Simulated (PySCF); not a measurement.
Excitations are Tamm–Dancoff values on a coarser integration grid. The basis has no diffuse functions, so Rydberg states are missing or too high.

Z-matrix (Å, degrees):
```
C
C 1 1.3735
C 2 1.4571 1 109.62
C 3 1.3680 2 108.21 1 0.00
H 3 1.0997 4 125.85 2 180.00
H 4 1.0998 3 126.62 5 0.00
C 1 1.4571 2 109.62 3 180.00
C 7 1.3680 1 108.21 2 0.00
H 7 1.0997 8 125.85 1 -180.00
H 8 1.0998 7 126.62 9 0.00
C 2 1.5135 1 110.34 7 0.00
C 1 1.5135 2 110.34 3 0.00
C 12 1.5449 1 111.64 2 -117.83
H 13 1.1079 12 110.88 1 55.19
H 13 1.1094 14 108.37 12 -121.80
H 13 1.1095 14 108.24 15 -116.80
C 12 1.5449 1 111.64 2 117.83
H 17 1.1079 12 110.88 1 -55.19
H 17 1.1094 18 108.37 12 121.80
H 17 1.1095 18 108.24 19 116.80
C 11 1.5449 2 111.64 1 117.83
H 21 1.1079 11 110.88 2 -55.19
H 21 1.1094 22 108.37 11 121.80
H 21 1.1095 22 108.24 23 116.80
C 11 1.5449 2 111.64 1 -117.83
H 25 1.1079 11 110.88 2 55.19
H 25 1.1094 26 108.37 11 -121.80
H 25 1.1095 26 108.24 27 -116.80
```
Charge 0, spin multiplicity 1.

Q: Estimate the S1 excitation (TDA), HOMO, total energy, dipole moment, hole reorganisation energy (four-point), HOMO–LUMO gap, S1–T1 gap (TDA) and T1 excitation (TDA) that PBE-D3(BJ)/def2-TZVP // PBE-D3(BJ)/def2-SVP run with PySCF returns for this input.

A: 
```yaml
S1 excitation (TDA): 3.83 eV
HOMO: -4.49 eV
total_energy: -466.4194 Ha
dipole_moment: 0.00 D
hole reorganisation energy (four-point): 0.285 eV
HOMO–LUMO gap: 2.59 eV
S1–T1 gap (TDA): 1.76 eV
T1 excitation (TDA): 2.07 eV
```
